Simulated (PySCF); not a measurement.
ClO, charge +1, triplet, geometry from GFN2-xTB (a state made from the parent by changing its charge; the spin is typed, not shown lowest); PBE0/6-311G** (PySCF).

Here is a job for PySCF.
```python
from pyscf import gto, scf, dft

mol = gto.Mole()
mol.atom = '''
    Cl   -0.000000   -0.000000   -0.463141
    O     0.000000    0.000000    0.984174
'''
mol.basis = '6-311g**'
mol.charge = 1
mol.spin = 2
mol.verbose = 4
mol.build()

mf = dft.UKS(mol)
mf.xc = 'pbe0'
mf.kernel()
mf.analyze()
```

It wrote (shortened):

```
PySCF version 2.14.0

[INPUT] verbose = 4
[INPUT] num. atoms = 2
[INPUT] num. electrons = 24
[INPUT] charge = 1
[INPUT] spin (= nelec alpha-beta = 2S) = 2
[INPUT] symmetry False subgroup None
[INPUT] Mole.unit = angstrom
[INPUT] Symbol           X                Y                Z      unit          X                Y                Z       unit  Magmom
[...]
nuclear repulsion = 49.7252503325952
number of shells = 20
number of NR pGTOs = 79
number of NR cGTOs = 44
basis = 6-311g**
ecp = {}

******** <class 'pyscf.dft.uks.UKS'> ********
method = UKS
initial guess = minao
damping factor = 0
level_shift factor = 0
DIIS = <class 'pyscf.scf.diis.CDIIS'>
diis_start_cycle = 1
diis_space = 8
diis_damp = 0
SCF conv_tol = 1e-09
SCF conv_tol_grad = None
SCF max_cycles = 50
direct_scf = True
direct_scf_tol = 1e-13
number electrons alpha = 13  beta = 11
XC library pyscf.dft.libxc version 7.1.2
    S. Lehtola, C. Steigemann, M. J. T. Oliveira, and M. A. L. Marques,  SoftwareX 7, 1–5 (2018)
XC functionals = pbe0
    C. Adamo and V. Barone,  J. Chem. Phys. 110, 6158 (1999)
    M. Ernzerhof and G. E. Scuseria,  J. Chem. Phys. 110, 5029 (1999)
radial grids:
    Treutler-Ahlrichs [JCP 102, 346 (1995); DOI:10.1063/1.469408] (M4) radial grids

becke partition: Becke, JCP 88, 2547 (1988); DOI:10.1063/1.454033
pruning grids: <function nwchem_prune>
grids dens level: 3
symmetrized grids: False
atomic radii adjust function: <function treutler_atomic_radii_adjust>
small_rho_cutoff = 0
Set gradient conv threshold to 3.16228e-05
tot grids = 32968
init E= -535.470362353977

cycle= 1 E= -534.589525521935  delta_E= 0.881  |g|= 0.447  |ddm|= 1.21
cycle= 2 E= -534.380785897063  delta_E= 0.209  |g|= 0.866  |ddm|= 0.92
cycle= 3 E= -534.683672206966  delta_E= -0.303  |g|= 0.133  |ddm|= 0.578
cycle= 4 E= -534.689924037765  delta_E= -0.00625  |g|= 0.0476  |ddm|= 0.0998
cycle= 5 E= -534.690853606083  delta_E= -0.00093  |g|= 0.00973  |ddm|= 0.0283
cycle= 6 E= -534.690900974379  delta_E= -4.74e-05  |g|= 0.00283  |ddm|= 0.00875
cycle= 7 E= -534.690904950575  delta_E= -3.98e-06  |g|= 0.000217  |ddm|= 0.0027
cycle= 8 E= -534.690905000095  delta_E= -4.95e-08  |g|= 6.56e-05  |ddm|= 0.000387
cycle= 9 E= -534.69090500396  delta_E= -3.87e-09  |g|= 1.44e-05  |ddm|= 0.000105
cycle= 10 E= -534.690905004266  delta_E= -3.06e-10  |g|= 5.86e-06  |ddm|= 3.44e-05
Extra cycle  E= -534.690905004227  delta_E= 3.87e-11  |g|= 1.19e-05  |ddm|= 1.04e-05
[...]
converged SCF energy = -534.690905004227  <S^2> = 2.0078999  2S+1 = 3.005262
Total Energy =                        -534.690905004227261
[...]
**** MO energy ****
                             alpha | beta                alpha | beta
[...]
To work with the spin densities directly, `use mulliken_meta_spin()` only printing them here.

 ** Mulliken spin pop alpha/beta on meta-lowdin orthogonal AOs **
 ** Mulliken Spin Density (per AO)  **
spin_pop of  0 Cl 1s       -0.00000
spin_pop of  0 Cl 2s        0.00000
spin_pop of  0 Cl 3s        0.00579
spin_pop of  0 Cl 4s        0.00018
spin_pop of  0 Cl 5s        0.00001
spin_pop of  0 Cl 6s        0.00001
spin_pop of  0 Cl 2px       0.00002
spin_pop of  0 Cl 2py       0.00002
spin_pop of  0 Cl 2pz      -0.00000
spin_pop of  0 Cl 3px       0.41945
spin_pop of  0 Cl 3py       0.41945
spin_pop of  0 Cl 3pz      -0.02969
spin_pop of  0 Cl 4px       0.00410
spin_pop of  0 Cl 4py       0.00410
spin_pop of  0 Cl 4pz       0.00002
spin_pop of  0 Cl 5px       0.00005
spin_pop of  0 Cl 5py       0.00005
spin_pop of  0 Cl 5pz       0.00007
spin_pop of  0 Cl 6px       0.00009
spin_pop of  0 Cl 6py       0.00009
spin_pop of  0 Cl 6pz      -0.00000
spin_pop of  0 Cl 3dxy      0.00000
spin_pop of  0 Cl 3dyz     -0.00027
spin_pop of  0 Cl 3dz^2    -0.00001
spin_pop of  0 Cl 3dxz     -0.00027
spin_pop of  0 Cl 3dx2-y2    0.00000
spin_pop of  1 O 1s       -0.00001
spin_pop of  1 O 2s        0.01345
spin_pop of  1 O 3s       -0.00002
spin_pop of  1 O 4s        0.00000
spin_pop of  1 O 2px       0.57396
spin_pop of  1 O 2py       0.57396
spin_pop of  1 O 2pz       0.00906
spin_pop of  1 O 3px       0.00251
spin_pop of  1 O 3py       0.00251
spin_pop of  1 O 3pz       0.00105
spin_pop of  1 O 4px       0.00014
spin_pop of  1 O 4py       0.00014
spin_pop of  1 O 4pz       0.00012
spin_pop of  1 O 3dxy      0.00000
spin_pop of  1 O 3dyz     -0.00003
spin_pop of  1 O 3dz^2    -0.00002
spin_pop of  1 O 3dxz     -0.00003
spin_pop of  1 O 3dx2-y2    0.00000
 ** Mulliken Spin Density (per atom)  **
spin density of  0 Cl =      0.82321
spin density of  1 O =      1.17679
 ** Mulliken pop alpha/beta on meta-lowdin orthogonal AOs **
 ** Mulliken pop       alpha | beta **
In total            13.00000 | 11.00000
 ** Mulliken atomic charges   ( Nelec_alpha | Nelec_beta ) **
charge of  0Cl =      1.00845  (     8.40738      7.58417 )
charge of  1O =     -0.00845  (     4.59262      3.41583 )

WARN: System has nonzero charge 1; the dipole moment is origin-dependent.
Location of origin: [0. 0. 0.]

Dipole moment(X, Y, Z, Debye): -0.00000, -0.00000, -1.38310
```
